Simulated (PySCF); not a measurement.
## NaAt, PBE0: how much the basis matters

PySCF, UKS reference; singlet, unpaired electrons none; De to Na + At without counterpoise correction.

```json
{"basis": "def2-SVP", "relativity": "scalar-relativistic core potentials", "functions": "41", "Re (Å)": "2.801", "ωe (cm⁻¹)": "236", "De (eV)": "2.98", "μ (D)": "-8.74"}
{"basis": "def2-SVPD", "relativity": "scalar-relativistic core potentials", "functions": "53", "Re (Å)": "2.814", "ωe (cm⁻¹)": "231", "De (eV)": "3.02", "μ (D)": "-8.95"}
{"basis": "aug-cc-pVDZ/aug-cc-pVDZ-PP", "relativity": "scalar-relativistic core potentials", "functions": "59", "Re (Å)": "2.816", "ωe (cm⁻¹)": "231", "De (eV)": "2.98", "μ (D)": "-8.90"}
```

Problem. How does each smaller set differ from the one with most functions, aug-cc-pVDZ/aug-cc-pVDZ-PP?

Solution. def2-SVP: -1.5 pm, +2.2 % in ωe, +0.00 eV in De; def2-SVPD: -0.2 pm, +0.0 % in ωe, +0.04 eV in De. All at PBE0; the set with most functions is neither the basis-set limit nor always the best.

A positive dipole means Na(−)At(+). These are scalar-relativistic numbers at best; spin–orbit coupling would shift them, the dissociation energy most.
